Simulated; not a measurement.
Reaction (cleavage of the Al–B bond): `C[B]([GeH3])[AlH][F]` + `C[SeH]` → `C[Se][AlH][F]` + `C[BH][GeH3]`

Gas-phase electronic energies from the program, PBE0-D4/def2-TZVP geometries. CCSD(T)/CBS adds triple-zeta CCSD(T) − MP2 to the extrapolated MP2 energy (def2 sets, frozen cores). DFT in def2-TZVPP. For Ge, Se outer-core shells are correlated without core-valence functions, which leaves a few kJ/mol of doubt a bond. Scalar relativity is left out up to krypton. One conformer a species, not always the lowest.

| level | ΔE (kcal/mol) | difference from CCSD(T)/CBS |
| --- | --- | --- |
| revPBE-D4 | -31.7 | 2.7 |
| PBE0-D4 | -33.0 | 1.4 |
| PBE-QIDH | -34.8 | -0.4 |
| PBE | -32.0 | 2.4 |
| r2SCAN | -34.7 | -0.3 |
| HF/def2-SVP | -34.6 | -0.2 |
| CCSD/def2-SVP | -32.0 | 2.4 |
| CCSD(T)/def2-SVP | -31.8 | 2.6 |
| SCS-MP2/def2-TZVPP | -35.1 | -0.7 |
| CCSD/def2-TZVPP | -33.7 | 0.7 |
| HF/def2-QZVPP | -36.2 | -1.8 |
| MP2/def2-QZVPP | -36.4 | -2.0 |
| SCS-MP2/def2-QZVPP | -35.5 | -1.1 |
| HF/CBS(def2) | -36.1 | -1.7 |
| MP2/CBS(def2) | -36.8 | -2.4 |
| CCSD/CBS(def2) | -34.6 | -0.2 |
| CCSD(T)/CBS | -34.4 | 0 |

Largest T1 diagnostic among the species: 0.013.

From PBE to PBE0 (25 % exact exchange), in def2-TZVPP and without D4, ΔE moves by −1.2 kcal/mol. At CCSD(T), def2-SVP lies +2.6 kcal/mol from the extrapolated value and def2-TZVPP +0.9 kcal/mol. Leaving LDA and LC-ωPBE aside and taking each functional with its dispersion term where it has one, the values, not all of them listed here, spread over 3.4 kcal/mol, from r2SCAN0-D4 to revPBE-D4.

CCSD(T)/CBS has its own doubt, a few kJ/mol and more with outer-core shells, so smaller differences from it don't rank the levels.

Wall-clock times of runs on species here (6 to 12 atoms): revPBE-D4/def2-TZVPP single point (4 runs), 1.3 to 3.4 s each; PBE0-D4/def2-TZVPP single point (4 runs), 1.5 to 6 s each; CCSD(T)/def2-SVP single point (4 runs), 1.3 to 15 s each; r2SCAN0-D4/def2-TZVPP single point (4 runs), 3 to 8.5 s each; PBE0-D4/def2-TZVP relaxation (4 runs), 9.5 to 54 s each; PBE0-D4/def2-TZVP vibrational analysis (4 runs), 43 s to 4.2 min each. They ran on 2 to 4 threads of Arm Neoverse V1 (where recorded). Some hosts were shared, and the program was a development build.
